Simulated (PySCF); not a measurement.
## [Eu(C6H6)2]3+: from a saddle point downhill

PySCF 2.14.0, RKS PBE, Eu lcecp-1-SVP with ECP52, C def2-SVP, H def2-SVP; non-relativistic Hamiltonian with scalar-relativistic core potentials where named; density fitting; no spin-orbit coupling. Relaxed within the symmetry of its start, the geometry (D6d) is

```xyz
25

Eu    0.0000    0.0000    0.0000
C     1.3729    0.3679    2.4687
C     0.3679    1.3729    2.4687
C    -1.0051    1.0051    2.4687
C    -1.3729   -0.3679    2.4687
C    -0.3679   -1.3729    2.4687
C     1.0051   -1.0051    2.4687
H     2.4397    0.6537    2.5211
H     0.6537    2.4397    2.5211
H    -1.7860    1.7860    2.5211
H    -2.4397   -0.6537    2.5211
H    -0.6537   -2.4397    2.5211
H     1.7860   -1.7860    2.5211
C     1.3729   -0.3679   -2.4687
C     0.3679   -1.3729   -2.4687
C    -1.0051   -1.0051   -2.4687
C    -1.3729    0.3679   -2.4687
C    -0.3679    1.3729   -2.4687
C     1.0051    1.0051   -2.4687
H     2.4397   -0.6537   -2.5211
H     0.6537   -2.4397   -2.5211
H    -1.7860   -1.7860   -2.5211
H    -2.4397    0.6537   -2.5211
H    -0.6537    2.4397   -2.5211
H     1.7860    1.7860   -2.5211
```

and its lowest harmonic modes are -47, -47, 12, 147, 147, 162 cm⁻¹ (negative: unstable). It was moved along the lowest mode and relaxed again.

**Question.** Where does it end, and how much lower?

**Answer.** In C1, 0.155 eV lower, after 19 steps:
```xyz
25

Eu    0.6615    0.2404    0.0002
C     1.1591    0.2806    2.8005
C     0.1992    1.3068    2.5880
C    -1.0883    0.9825    2.0798
C    -1.4183   -0.3693    1.7901
C    -0.4567   -1.3961    1.9987
C     0.8303   -1.0706    2.5062
H     2.1442    0.5270    3.2389
H     0.4391    2.3520    2.8586
H    -1.8493    1.7755    1.9636
H    -2.4395   -0.6284    1.4601
H    -0.7271   -2.4528    1.8225
H     1.5616   -1.8739    2.7136
C     1.1763   -0.4296   -2.7142
C     0.2593   -1.4139   -2.2532
C    -1.0430   -1.0317   -1.8344
C    -1.4296    0.3372   -1.8732
C    -0.5131    1.3200   -2.3337
C     0.7901    0.9369   -2.7543
H     2.1735   -0.7332   -3.0838
H     0.5447   -2.4820   -2.2679
H    -1.7734   -1.8046   -1.5365
H    -2.4599    0.6297   -1.6039
H    -0.8277    2.3773   -2.4098
H     1.4864    1.6964   -3.1559
```

**Question.** How do the contacts change?

**Answer.** 
| contact | saddle (Å) | end (Å) |
| --- | --- | --- |
| Eu1–C4 (C6H6) | 2.849 | 2.817 |
| Eu1–C16 (C6H6) | 2.849 | 2.809 |
| Eu1–C5 (C6H6) | 2.849 | 2.811 |


No frequency check is given for the end, and other unstable modes may remain.

An lcecp potential fixes the number of 4f electrons, so in runs with it no electron can move into or out of that shell.

State: singlet in the valence, with the 4f electrons in the core potential.

Timing: 3 timed runs behind this (inputs of 25 atoms) needed 1.9 to 4.4 min of wall time each, on 8 threads of Arm Neoverse V1. The hosts were shared with other jobs.
